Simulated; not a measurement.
def2 core potentials replace the inner electrons of Sn.

B3LYP has the VWN-RPA correlation part, as in Gaussian. 

Z-matrix (Å, degrees):
```
Sn
C 1 2.1425
H 2 1.1010 1 105.74
H 2 1.1021 3 107.75 1 113.54
C 2 1.5240 3 112.72 4 124.20
H 5 1.1031 2 109.47 3 176.08
H 5 1.1047 6 105.82 2 118.16
C 5 1.5289 6 108.88 7 117.12
H 8 1.1031 5 108.10 6 -51.34
H 8 1.1045 9 105.81 5 -116.70
C 8 1.5211 9 109.32 10 -118.18
H 11 1.1003 8 111.21 9 55.28
H 11 1.1012 12 107.07 8 -122.79
H 11 1.1022 12 107.54 13 -115.27
S 1 2.4227 2 109.17 3 58.92
Sn 15 2.4151 1 104.17 2 -179.84
H 16 1.7062 15 106.85 1 -179.98
S 16 2.4177 17 106.50 15 120.14
S 16 2.4179 17 106.48 18 119.73
Sn 19 2.4187 16 103.85 17 -179.71
H 20 1.7062 19 106.41 16 179.70
S 20 2.4126 21 107.09 19 -120.11
S 20 2.4183 21 106.45 19 119.61
Sn 23 2.4182 20 103.77 21 -179.75
H 24 1.7062 23 106.46 20 179.73
S 24 2.4124 25 107.13 18 120.11
```
Charge 0, multiplicity 1.

Give the dipole moment, HOMO and total energy at the level the program with B3LYP-D3(BJ)/def2-SVP // PBE0-D3(BJ)/def2-SVP.


| Property | Value |
|---|---|
| dipole moment | 2.01 D |
| HOMO | -7.02 eV |
| total energy | -92680.21 eV |
